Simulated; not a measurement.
The gradient vanishes at this geometry of [BClH]+.

```xyz
3

B     -0.1531    -0.0149    -0.0035
Cl     1.4842     0.1440     0.0334
H     -1.3311    -0.1291    -0.0300
```
Charge +1, spin multiplicity 1.

**Question.** Is this stationary point a minimum or a saddle point for PBE/6-31G, restricted as run? Give the evidence from the Hessian.

**Answer.** Minimum. Modes (cm⁻¹): 603, 603, 1041, 2816.
